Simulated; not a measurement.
Reactions of `[PH2][GeH2][SH]`.

Program: an electronic-structure code. Geometries: PBE0-D4/def2-TZVP. ΔE: electronic, gas phase. CCSD(T)/CBS is the MP2 limit (def2-TZVPP, def2-QZVPP) plus CCSD(T) − MP2 in def2-TZVPP, frozen cores. This one scheme is used for every species. DFT in def2-TZVPP. B3LYP here is the variant with VWN-RPA as its local correlation; programs differ in this. def2 core potentials past Kr. For As, Ge, In, Sb outer-core shells are correlated without core-valence functions, which leaves a few kJ/mol of doubt a bond. Scalar relativity is left out up to krypton. One conformer a species, not always the lowest.

| reaction | CCSD(T)/CBS(def2) (eV) |
| --- | --- |
| `[PH2][GeH2][SH]` + `O[AsH2]` → `PO[AsH2]` + `[SH][GeH3]` | ? |
| `[PH2][GeH2][SH]` + `C[O][InH][CH3]` → `[CH3][InH][PH2]` + `C[O][GeH2][SH]` | -0.24 |
| `[PH2][GeH2][SH]` + `C#C[SiH2]C#N` → `C#C[SiH2]P` + `N#[C][GeH2][SH]` | ? |
| `[PH2][GeH2][SH]` + CH₃OH → `C[O][GeH2][SH]` + PH₃ | -0.09 |
| `[PH2][GeH2][SH]` + CH₃SH → `CSP` + `[SH][GeH3]` | ? |
| `[PH2][GeH2][SH]` + `C[SiH2][GeH2][CH3]` → `C[SiH2][GeH2][PH2]` + `[CH3][GeH2][SH]` | -0.07 |
| `[PH2][GeH2][SH]` + HCl → `[SH][GeH2][Cl]` + PH₃ | -0.48 |
| `[PH2][GeH2][SH]` + `[OH][SbH2]` → `P[O][SbH2]` + `[SH][GeH3]` | 0.42 |
| `[PH2][GeH2][SH]` + `CN1C[SiH2]1` → `PN1C[SiH2]1` + `[CH3][GeH2][SH]` | -0.30 |

Question: Fill in the missing values. (Estimate.)

Answer: Computed: `[PH2][GeH2][SH]` + `O[AsH2]` → `PO[AsH2]` + `[SH][GeH3]`: +0.48 eV; `[PH2][GeH2][SH]` + `C#C[SiH2]C#N` → `C#C[SiH2]P` + `N#[C][GeH2][SH]`: +0.23 eV; `[PH2][GeH2][SH]` + CH₃SH → `CSP` + `[SH][GeH3]`: +0.22 eV.

Largest T1 diagnostic: 0.015, for `C[O][InH][CH3]`.

Wall times of runs on species here (2 to 14 atoms): PBE0-D4/def2-TZVPP single point (23 runs), 0.2 to 17 s each on 2 to 4 threads, plus one NVIDIA H100 GPU for one of the runs; PBE0-D4/def2-TZVP vibrational analysis (20 runs), 1.5 s to 3.1 min each on 2 to 4 threads. They ran on various AMD EPYC, Arm Neoverse and Intel Xeon processors (where recorded). Some hosts and some GPUs were shared, so the times are rough. The program was a development build.
